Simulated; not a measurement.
Numerical settings for the berkelium ion Bk2+, [Rn] 5f9. All-electron calculation, Dirac Kohn-Sham, PBE, spin-unpolarised, spherical densities, point nucleus; open shells fill j = l - 1/2 first. Program: a radial shooting solver on a logarithmic mesh with Libxc functionals. The defaults (mesh step 0.008 in ln r, mesh end at 40 bohr or more with all orbitals vanishing there, Anderson mixing 0.5 over 9 steps, residual threshold near 1e-9 with the energy settled to 1e-9 hartree or 1e-11 of itself, here a cap of 81 iterations) give E = -32228.547 hartree and 5f7/2 at -16.560 eV in 15 iterations. Times are rough (one thread of a shared host). Changes against that run (0 stands for a change within the tolerance of the run):

| setting | iterations | converged | E (mhartree) | e(5f7/2) (meV) | CPU (s) |
|---|---|---|---|---|---|
| mesh step in ln r 0.02 | 15 | yes | +0.00298 | 0 | 0.15 |
| mesh step in ln r 0.08 | 2 | no | diverged | - | 0.08 |
| mesh step in ln r 0.12 | 4 | no | diverged | - | 0.02 |
| mesh end (bohr) 1 | 14 | level above zero | +3.73e+05 | +5.01e+05 | 0.18 |
| mesh end (bohr) 8 | 15 | yes | +0.0212 | +2.07 | 0.24 |
| residual threshold 1e-13 | 25 | yes | 0 | 0 | 0.34 |
| residual threshold 0.1 | 9 | yes | +0.0178 | -53 | 0.25 |
| mixing 0.05 | 23 | yes | 0 | 0 | 0.39 |
| linear mixing, mixing 1 | 81 | no | +5.76e+05 | -1.39e+06 | 4.7 |
| linear mixing, mixing 0.8 | 81 | no | +1.71e+04 | -1.17e+05 | 2.4 |
| mixing history 20 | 22 | yes | 0 | 0 | 0.33 |
| iteration cap 5 | 5 | no | +35.6 | -1.89e+03 | 0.11 |

Settled on a wrong energy, with an occupied level pushed above zero by the early mesh end: mesh end (bohr) 1 (+373 hartree). Apart from these: no run marked as converged misses the energy by more than 1 mhartree. A mesh that ends early acts as a hard wall.

Hardware for the timed runs behind this: one thread of Intel Xeon Platinum 8488C. The machines were shared with other jobs.
